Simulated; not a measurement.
Reactions of F2H2Sn (`[F][SnH2][F]`).

Gas-phase electronic energies from the program, PBE0-D4/def2-TZVP geometries. CCSD(T)/CBS is the MP2 limit (def2-TZVPP, def2-QZVPP) plus CCSD(T) − MP2 in def2-TZVPP, frozen cores. This one scheme is used for every species. Double bonds are as drawn, so ΔE can hold a change between cis and trans. def2 core potentials past Kr. For Sn outer-core shells are correlated without core-valence functions, which leaves a few kJ/mol of doubt a bond. One conformer a species, not always the lowest.

**Question.** Order these by ΔE at CCSD(T)/CBS, lowest first. (An estimate is asked.)
A. `[F][SnH2][F]` + `C/N=C(/O)C#N` → `N#[C][SnH2][F]` + `C/N=C(/O)F`
B. `[F][SnH2][F]` + `N#C[SiH2]Cl` → `N#[C][SnH2][F]` + `F[SiH2]Cl`
C. `[F][SnH2][F]` + `CS[Si]O` → `C[S][SnH]([F])[F]` + `O[SiH]`
D. `[F][SnH2][F]` + H₂O → `[OH][SnH2][F]` + H–F

**Answer.** B (-67.6 kJ/mol), D (+30.7 kJ/mol), C (+52.4 kJ/mol), A (+64.7 kJ/mol).

Largest T1 diagnostic: 0.016, for `O[SiH]`.

Wall times of runs on species here: PBE0-D4/def2-TZVP vibrational analysis (10 runs), 0.8 s to 1.8 min each. They ran on 2 to 4 threads of AMD EPYC 7R13 or Arm Neoverse V2 (where recorded), plus one NVIDIA H100 GPU for one of the runs. Some shared hosts and GPUs; development build.
